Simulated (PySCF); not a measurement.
PySCF input file for Si(H)2(OMe)(SeH) (CH₆OSeSi), SMILES [SiH2]([SeH])OC, PBE/def2-TZVP. Coordinates come from a B3LYP-D3(BJ)/def2-SVP optimisation. This is a generated structure with no PubChem entry under its InChIKey; it may be hypothetical. One conformer was computed; it need not be the lowest.

```python
import numpy as np
from pyscf import gto, scf, dft, lo
from pyscf.data import radii
from pyscf.prop.polarizability import rks as pol

mol = gto.M(
    atom='''
    Si   -0.68184789    0.24961987   -0.92043243
    Se    1.20864107    0.51610509    0.36906289
    O    -1.91899922   -0.51600327   -0.12044970
    C    -1.83592291   -1.79535704    0.46722813
    H    -1.17725333    1.60823837   -1.23684593
    H    -0.28990151   -0.51547064   -2.13878175
    H     1.76067481   -0.79411432   -0.02648654
    H    -1.04008513   -1.83804887    1.23307737
    H    -2.79749411   -2.02109801    0.95265600
    H    -1.63633557   -2.58158940   -0.28547488
    ''',
    basis='def2-TZVP',
    charge=0,
    spin=0,
    max_memory=1600,
    verbose=4,
)
mf = dft.RKS(mol, xc='pbe').density_fit(auxbasis='def2-universal-jkfit')
mf.grids.level = 3
mf.conv_tol = 1e-10
mf.max_cycle = 100
mf.kernel()
mf.analyze()

# [left out here: the lines that compute and print the populations, bond orders and multipoles]
```

Log of the run:

```
PySCF version 2.14.0

[INPUT] verbose = 4
[INPUT] num. atoms = 10
[INPUT] num. electrons = 68
[INPUT] charge = 0
[INPUT] spin (= nelec alpha-beta = 2S) = 0
[INPUT] symmetry False subgroup None
[INPUT] Mole.unit = angstrom
[INPUT] Symbol           X                Y                Z      unit          X                Y                Z       unit  Magmom
[INPUT]  1 Si    -0.681847890000   0.249619870000  -0.920432430000 AA   -1.288505770713   0.471713189550  -1.739365208868 Bohr   0.0
[INPUT]  2 Se     1.208641070000   0.516105090000   0.369062890000 AA    2.284000605201   0.975297271594   0.697427784840 Bohr   0.0
[INPUT]  3 O     -1.918999220000  -0.516003270000  -0.120449700000 AA   -3.626382959054  -0.975104859680  -0.227616944786 Bohr   0.0
[INPUT]  4 C     -1.835922910000  -1.795357040000   0.467228130000 AA   -3.469391485715  -3.392733101410   0.882933203393 Bohr   0.0
[INPUT]  5 H     -1.177253330000   1.608238370000  -1.236845930000 AA   -2.224686372932   3.039130062317  -2.337300065983 Bohr   0.0
[INPUT]  6 H     -0.289901510000  -0.515470640000  -2.138781750000 AA   -0.547834456998  -0.974098334854  -4.041711747718 Bohr   0.0
[INPUT]  7 H      1.760674810000  -0.794114320000  -0.026486540000 AA    3.327193185321  -1.500658576395  -0.050052306587 Bohr   0.0
[INPUT]  8 H     -1.040085130000  -1.838048870000   1.233077370000 AA   -1.965476041933  -3.473408967866   2.330178519699 Bohr   0.0
[INPUT]  9 H     -2.797494110000  -2.021098010000   0.952656000000 AA   -5.286497702984  -3.819321709803   1.800258930924 Bohr   0.0
[INPUT] 10 H     -1.636335570000  -2.581589400000  -0.285474880000 AA   -3.092226075184  -4.878496932080  -0.539469338643 Bohr   0.0

nuclear repulsion = 331.98569836928
number of shells = 75
number of NR pGTOs = 306
number of NR cGTOs = 183
basis = def2-TZVP
ecp = {}


[settings echo left out]
init E= -2806.68548376955
  HOMO = -0.268296607529173  LUMO = -0.0561658732501775  gap/eV = 5.77237
[...]
MO #117 energy= 1.81050863926242   occ= 0
MO #118 energy= 1.82662675737781   occ= 0
MO #119 energy= 1.8410441769522    occ= 0
MO #120 energy= 1.84810723190121   occ= 0
MO #121 energy= 1.88266359837024   occ= 0
MO #122 energy= 1.9237254430078    occ= 0
MO #123 energy= 1.95951488171837   occ= 0
MO #124 energy= 1.96812837733671   occ= 0
MO #125 energy= 1.99383853487949   occ= 0
MO #126 energy= 2.010636543695     occ= 0
MO #127 energy= 2.0493933610965    occ= 0
MO #128 energy= 2.07658502180957   occ= 0
MO #129 energy= 2.0952173688025    occ= 0
MO #130 energy= 2.20547809169605   occ= 0
MO #131 energy= 2.23788746617746   occ= 0
MO #132 energy= 2.25256972731432   occ= 0
MO #133 energy= 2.28362353434124   occ= 0
MO #134 energy= 2.3023281700185    occ= 0
MO #135 energy= 2.32165402451112   occ= 0
MO #136 energy= 2.36454058528283   occ= 0
MO #137 energy= 2.44781545610516   occ= 0
MO #138 energy= 2.47325539734395   occ= 0
MO #139 energy= 2.55027399508528   occ= 0
MO #140 energy= 2.61153268760615   occ= 0
MO #141 energy= 2.68836530611279   occ= 0
MO #142 energy= 2.73560704427193   occ= 0
MO #143 energy= 2.77740942370042   occ= 0
MO #144 energy= 2.80312983116007   occ= 0
MO #145 energy= 2.8553712836099    occ= 0
MO #146 energy= 2.95996439513087   occ= 0
MO #147 energy= 3.02310184209737   occ= 0
MO #148 energy= 3.09630996766369   occ= 0
MO #149 energy= 3.20655014638239   occ= 0
MO #150 energy= 3.28261957739944   occ= 0
MO #151 energy= 3.32468661421374   occ= 0
MO #152 energy= 3.33497965801531   occ= 0
MO #153 energy= 3.37099979444961   occ= 0
MO #154 energy= 3.41670045902171   occ= 0
MO #155 energy= 3.44798374016737   occ= 0
MO #156 energy= 3.46535730690909   occ= 0
MO #157 energy= 3.46756155933236   occ= 0
MO #158 energy= 3.48075594229212   occ= 0
MO #159 energy= 3.50671367528421   occ= 0
MO #160 energy= 3.71527895829899   occ= 0
MO #161 energy= 4.03950291132978   occ= 0
MO #162 energy= 4.10703816503491   occ= 0
MO #163 energy= 4.22597165363315   occ= 0
MO #164 energy= 4.38533040214492   occ= 0
MO #165 energy= 5.05142387157944   occ= 0
MO #166 energy= 5.06238011889418   occ= 0
MO #167 energy= 5.21443216128675   occ= 0
MO #168 energy= 5.24192398663276   occ= 0
MO #169 energy= 5.62944004468007   occ= 0
MO #170 energy= 5.68194063878583   occ= 0
MO #171 energy= 5.83751066466812   occ= 0
MO #172 energy= 6.0544772140159    occ= 0
MO #173 energy= 6.11845326872283   occ= 0
MO #174 energy= 6.37816900395922   occ= 0
MO #175 energy= 6.39745012630165   occ= 0
MO #176 energy= 6.48792879001719   occ= 0
MO #177 energy= 6.55613921143951   occ= 0
MO #178 energy= 6.63536944383853   occ= 0
MO #179 energy= 6.85545708626698   occ= 0
MO #180 energy= 6.96893138464039   occ= 0
MO #181 energy= 10.8219139851943   occ= 0
MO #182 energy= 22.019804945542    occ= 0
MO #183 energy= 43.3588934646258   occ= 0
 ** Mulliken pop on meta-lowdin orthogonal AOs  **
 ** Mulliken pop  **
pop of  0 Si 1s           1.99998
pop of  0 Si 2s           1.99958
pop of  0 Si 3s           1.04693
pop of  0 Si 4s           0.00539
pop of  0 Si 5s           0.00036
pop of  0 Si 2px          1.99979
pop of  0 Si 2py          1.99980
pop of  0 Si 2pz          1.99979
pop of  0 Si 3px          0.61377
pop of  0 Si 3py          0.79923
pop of  0 Si 3pz          0.72134
pop of  0 Si 4px          0.01195
pop of  0 Si 4py          0.00905
pop of  0 Si 4pz          0.01061
pop of  0 Si 5px          0.00125
pop of  0 Si 5py          0.00081
pop of  0 Si 5pz          0.00078
pop of  0 Si 6px          0.00012
pop of  0 Si 6py          0.00011
pop of  0 Si 6pz          0.00010
pop of  0 Si 3dxy         0.00924
pop of  0 Si 3dyz         0.00673
pop of  0 Si 3dz^2        0.01245
pop of  0 Si 3dxz         0.01359
pop of  0 Si 3dx2-y2      0.01136
pop of  0 Si 4dxy         0.00211
pop of  0 Si 4dyz         0.00189
pop of  0 Si 4dz^2        0.00171
pop of  0 Si 4dxz         0.00187
pop of  0 Si 4dx2-y2      0.00233
pop of  0 Si 4f-3         0.00046
pop of  0 Si 4f-2         0.00075
pop of  0 Si 4f-1         0.00042
pop of  0 Si 4f+0         0.00037
pop of  0 Si 4f+1         0.00068
pop of  0 Si 4f+2         0.00082
pop of  0 Si 4f+3         0.00052
pop of  1 Se 1s           1.99997
pop of  1 Se 2s           1.99959
pop of  1 Se 3s           1.99861
pop of  1 Se 4s           1.77415
pop of  1 Se 5s           0.00230
pop of  1 Se 6s           0.00165
pop of  1 Se 2px          1.99998
pop of  1 Se 2py          1.99998
pop of  1 Se 2pz          1.99998
pop of  1 Se 3px          1.99975
pop of  1 Se 3py          1.99975
pop of  1 Se 3pz          1.99978
pop of  1 Se 4px          1.38503
pop of  1 Se 4py          1.33065
pop of  1 Se 4pz          1.71201
pop of  1 Se 5px          0.00636
pop of  1 Se 5py          0.00609
pop of  1 Se 5pz          0.00180
pop of  1 Se 6px          0.00058
pop of  1 Se 6py          0.00035
pop of  1 Se 6pz          0.00043
pop of  1 Se 3dxy         1.99973
pop of  1 Se 3dyz         1.99977
pop of  1 Se 3dz^2        1.99978
pop of  1 Se 3dxz         1.99977
pop of  1 Se 3dx2-y2      1.99973
pop of  1 Se 4dxy         0.00294
pop of  1 Se 4dyz         0.00445
pop of  1 Se 4dz^2        0.00435
pop of  1 Se 4dxz         0.00593
pop of  1 Se 4dx2-y2      0.00456
pop of  1 Se 5dxy         0.00062
pop of  1 Se 5dyz         0.00030
pop of  1 Se 5dz^2        0.00053
pop of  1 Se 5dxz         0.00038
pop of  1 Se 5dx2-y2      0.00021
pop of  1 Se 6dxy         0.00003
pop of  1 Se 6dyz         0.00003
pop of  1 Se 6dz^2        0.00002
pop of  1 Se 6dxz         0.00007
pop of  1 Se 6dx2-y2      0.00006
pop of  1 Se 4f-3         0.00005
pop of  1 Se 4f-2         0.00026
pop of  1 Se 4f-1         0.00017
pop of  1 Se 4f+0         0.00056
pop of  1 Se 4f+1         0.00047
pop of  1 Se 4f+2         0.00046
pop of  1 Se 4f+3         0.00043
pop of  2 O 1s            1.99993
pop of  2 O 2s            1.61844
pop of  2 O 3s            0.00316
pop of  2 O 4s            0.00094
pop of  2 O 5s            0.00011
pop of  2 O 2px           1.73911
pop of  2 O 2py           1.45944
pop of  2 O 2pz           1.72552
pop of  2 O 3px           0.00449
pop of  2 O 3py           0.00390
pop of  2 O 3pz           0.00542
pop of  2 O 4px           0.00108
pop of  2 O 4py           0.00028
pop of  2 O 4pz           0.00053
pop of  2 O 3dxy          0.00197
pop of  2 O 3dyz          0.00116
pop of  2 O 3dz^2         0.00121
pop of  2 O 3dxz          0.00262
pop of  2 O 3dx2-y2       0.00249
pop of  2 O 4dxy          0.00024
pop of  2 O 4dyz          0.00011
pop of  2 O 4dz^2         0.00021
pop of  2 O 4dxz          0.00039
pop of  2 O 4dx2-y2       0.00022
pop of  2 O 4f-3          0.00016
pop of  2 O 4f-2          0.00023
pop of  2 O 4f-1          0.00018
pop of  2 O 4f+0          0.00015
pop of  2 O 4f+1          0.00008
pop of  2 O 4f+2          0.00024
pop of  2 O 4f+3          0.00005
pop of  3 C 1s            1.99985
pop of  3 C 2s            1.02168
pop of  3 C 3s            0.00330
pop of  3 C 4s            0.00125
pop of  3 C 5s            0.00010
pop of  3 C 2px           1.15507
pop of  3 C 2py           0.84547
pop of  3 C 2pz           1.08312
pop of  3 C 3px           0.00313
pop of  3 C 3py           0.00574
pop of  3 C 3pz           0.00342
pop of  3 C 4px           0.00043
pop of  3 C 4py           0.00058
pop of  3 C 4pz           0.00037
pop of  3 C 3dxy          0.00204
pop of  3 C 3dyz          0.00245
pop of  3 C 3dz^2         0.00161
pop of  3 C 3dxz          0.00154
pop of  3 C 3dx2-y2       0.00187
pop of  3 C 4dxy          0.00015
pop of  3 C 4dyz          0.00006
pop of  3 C 4dz^2         0.00006
pop of  3 C 4dxz          0.00024
pop of  3 C 4dx2-y2       0.00018
pop of  3 C 4f-3          0.00014
pop of  3 C 4f-2          0.00014
pop of  3 C 4f-1          0.00012
pop of  3 C 4f+0          0.00007
pop of  3 C 4f+1          0.00019
pop of  3 C 4f+2          0.00146
pop of  3 C 4f+3          0.00003
pop of  4 H 1s            1.06735
pop of  4 H 2s            0.00412
pop of  4 H 3s            0.00062
pop of  4 H 2px           0.00065
pop of  4 H 2py           0.00328
pop of  4 H 2pz           0.00018
pop of  5 H 1s            1.09311
pop of  5 H 2s            0.00408
pop of  5 H 3s            0.00145
pop of  5 H 2px           0.00048
pop of  5 H 2py           0.00138
pop of  5 H 2pz           0.00248
pop of  6 H 1s            0.90891
pop of  6 H 2s            0.00621
pop of  6 H 3s            0.00085
pop of  6 H 2px           0.00091
pop of  6 H 2py           0.00266
pop of  6 H 2pz           0.00090
pop of  7 H 1s            0.88161
pop of  7 H 2s            0.00447
pop of  7 H 3s            0.00275
pop of  7 H 2px           0.00044
pop of  7 H 2py           0.00019
pop of  7 H 2pz           0.00044
pop of  8 H 1s            0.86343
pop of  8 H 2s            0.00478
pop of  8 H 3s            0.00274
pop of  8 H 2px           0.00057
pop of  8 H 2py           0.00011
pop of  8 H 2pz           0.00019
pop of  9 H 1s            0.88841
pop of  9 H 2s            0.00421
pop of  9 H 3s            0.00264
pop of  9 H 2px           0.00010
pop of  9 H 2py           0.00044
pop of  9 H 2pz           0.00049
 [note: PySCF takes these on meta-Lowdin orbitals]
 ** Mulliken atomic charges  **
charge of    0Si =      0.71197
charge of    1Se =     -0.24446
charge of    2O =     -0.57404
charge of    3C =     -0.13584
charge of    4H =     -0.07619
charge of    5H =     -0.10299
charge of    6H =      0.07956
charge of    7H =      0.11011
charge of    8H =      0.12818
charge of    9H =      0.10370
Dipole moment(X, Y, Z, Debye): -0.05710, -1.45730, -0.18828
Mulliken charges [ 0.3019 -0.2504 -0.2869 -0.2122 -0.012  -0.031   0.1245  0.1221  0.1311
  0.1127] spin [0. 0. 0. 0. 0. 0. 0. 0. 0. 0.]
lowdin charges [-0.0679  0.0696  0.0677 -0.3813 -0.0265 -0.0376  0.0525  0.1053  0.1132
  0.1049] spin [0. 0. 0. 0. 0. 0. 0. 0. 0. 0.]
meta_lowdin charges [ 0.712  -0.2445 -0.574  -0.1358 -0.0762 -0.103   0.0796  0.1101  0.1282
  0.1037] spin [0. 0. 0. 0. 0. 0. 0. 0. 0. 0.]
IAO charges [ 0.8201 -0.2467 -0.6078 -0.2181 -0.1057 -0.1352  0.0679  0.1368  0.1582
  0.1305] spin [0. 0. 0. 0. 0. 0. 0. 0. 0. 0.]
bond order Si1-Se2: Mayer 1.155, Wiberg (Lowdin) 1.600
bond order Si1-O3: Mayer 1.220, Wiberg (Lowdin) 1.603
bond order Si1-C4: Mayer 0.044, Wiberg (Lowdin) 0.207
bond order O3-C4: Mayer 0.974, Wiberg (Lowdin) 1.529
bond order Si1-H5: Mayer 0.938, Wiberg (Lowdin) 0.934
bond order Si1-H6: Mayer 0.907, Wiberg (Lowdin) 0.928
bond order Se2-H7: Mayer 0.947, Wiberg (Lowdin) 1.016
bond order C4-H8: Mayer 0.956, Wiberg (Lowdin) 0.934
bond order C4-H9: Mayer 0.965, Wiberg (Lowdin) 0.938
bond order C4-H10: Mayer 0.963, Wiberg (Lowdin) 0.937
dipole / D [-0.0571 -1.4573 -0.1883] traceless quadrupole (Buckingham) / D A [[-2.7234 -0.0692 -0.6517]
 [-0.0692  4.2688 -0.919 ]
 [-0.6517 -0.919  -1.5454]]
ESP charges [ 0.2293 -0.2068 -0.2231 -0.1537  0.004  -0.0537  0.13    0.0675  0.1061
  0.1004]
Isotropic polarizability 70.8740463756
Polarizability anisotropy 10.9001381961
 [note: in bohr^3. PySCF forms this anisotropy from the diagonal elements alone, so it depends on the axes; the off-diagonal elements here (xy 6.74, xz 7.04, yz -1.62) make the true, rotation-invariant anisotropy considerably larger]
```

Self-consistency was reached.

Cost: roughly 2.0 core-minutes.
